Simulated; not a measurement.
Someone proposes this structure and relaxes it. H9NSi3, drawn as [SiH3]N([SiH3])[SiH3].

```xyz
13

Si    -1.3295     1.0093    -0.0740
Si    -0.1942    -1.5986     0.4453
Si     1.5363     0.6362    -0.1635
N      0.0427     0.1591     0.7054
H     -2.5878     0.6140     0.5769
H     -1.1565     2.4624     0.0734
H     -1.3947     0.6701    -1.5049
H     -0.2778    -1.8957    -0.9939
H      0.9339    -2.3397     1.0296
H     -1.4364    -2.0311     1.1036
H      1.7502     2.0840    -0.0173
H      1.4247     0.3030    -1.5928
H      2.6891    -0.0730     0.4122
```
Charge 0, spin multiplicity 1.

Calculation: PBE0/def2-TZVP, restricted.

After 9 energy evaluations the energy has fallen by 9.28 kcal/mol and the intended bonds are there. The end point (C3v): first-order saddle, 109i cm⁻¹. The lowest imaginary mode moves all nine hydrogens about equally: the three SiH3 groups twist together about their Si–N bonds. The symmetry of the start probably held the run here.
Displaced along the imaginary mode, the structure relaxes by a further 0.96 kcal/mol and now the bonds are those of the previous point (now against before: another conformation, H–Si–N–Si torsions 0/60° against 34°). The end point (C3h): minimum.

Final geometry:
Bonds (Å): Si1–N4 1.737, Si1–H5 1.488, Si1–H6 1.487, Si1–H7 1.487, Si2–N4 1.737, Si2–H8 1.487, Si2–H9 1.488, Si2–H10 1.487, Si3–N4 1.737, Si3–H11 1.488, Si3–H12 1.487, Si3–H13 1.487; angles (°): N4–Si1–H5 107.3, N4–Si1–H6 111.5, N4–Si1–H7 111.5, H5–Si1–H6 109.2, H5–Si1–H7 109.2, H6–Si1–H7 108.2, N4–Si2–H8 111.5, N4–Si2–H9 107.3, N4–Si2–H10 111.5, H8–Si2–H9 109.2, H8–Si2–H10 108.2, H9–Si2–H10 109.2, N4–Si3–H11 107.3, N4–Si3–H12 111.5, N4–Si3–H13 111.5, H11–Si3–H12 109.2, H11–Si3–H13 109.2, H12–Si3–H13 108.2, Si1–N4–Si2 120.0, Si1–N4–Si3 120.0, Si2–N4–Si3 120.0.

Bonds are judged by distance (1.2 times the sum of covalent radii, 1.32 for bridging hydrogen, 1.5 where pieces are held stiffly; atoms across a flat four-ring of two O, N, S or halogen bridges, and doubly bridged s-block atoms, are not joined).
